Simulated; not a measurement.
A geometry optimisation was started from the structure below. [CH3]−, start shape: T-shaped.

```xyz
4

C     -0.2639     0.0000     0.0000
H     -0.2639     0.0000     1.0557
H     -0.2639     0.0000    -1.0557
H      0.7918     0.0000     0.0000
```
Charge -1, spin multiplicity 1.

Method: frozen-core CCSD(T)/def2-TZVPD, restricted.

After 10 energy evaluations the energy has fallen by 187.1 kJ/mol and the intended bonds are there, in a shape that is pyramidal, angles summing to 314°. The end point (C3v): minimum.

Final distances C1–H2 1.115 Å, C1–H3 1.115 Å, C1–H4 1.115 Å; angles at C1 105, 105, 105°.

The run left the plane of its flat start without a push: numerical noise or an electronic solution of lower symmetry broke it. Bonds are judged by distance (1.2 times the sum of covalent radii, 1.32 for bridging hydrogen, 1.5 where pieces are held stiffly; atoms across a flat four-ring of two O, N, S or halogen bridges, and doubly bridged s-block atoms, are not joined).
